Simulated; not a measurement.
Someone proposes this structure and relaxes it. SbF5, multiplicity 1.

```xyz
6

Sb    -0.0258    -0.0409    -0.0207
F      1.2911    -0.7919     1.2202
F     -1.3019     0.7977    -1.1622
F      0.2117     1.7061     0.8838
F      1.1089    -0.4624    -1.5165
F     -1.2839    -1.2085     0.5953
```
Charge 0, spin multiplicity 1.

### Question
Does this structure survive relaxation with PBE0/def2-TZVP with def2 ECPs, unrestricted as run, and what comes out?

### Answer
After 4 energy evaluations the energy has fallen by 11.0 kcal/mol and the intended bonds are there, in a shape that is trigonal bipyramidal. The end point (D3h): minimum.

Final distances Sb1–F2 1.859 Å, Sb1–F3 1.859 Å, Sb1–F4 1.849 Å, Sb1–F5 1.849 Å, Sb1–F6 1.849 Å; angles at Sb1 90, 90, 90, 90, 90, 90, 120, 120, 120, 180°.

No other multiplicity that converged ends lower. At the end point <S²> = 0.00. Spin–orbit coupling is left out, which matters for heavy atoms. Bonds are judged by distance (1.2 times the sum of covalent radii, 1.32 for bridging hydrogen, 1.5 where pieces are held stiffly; atoms across a flat four-ring of two O, N, S or halogen bridges, and doubly bridged s-block atoms, are not joined).
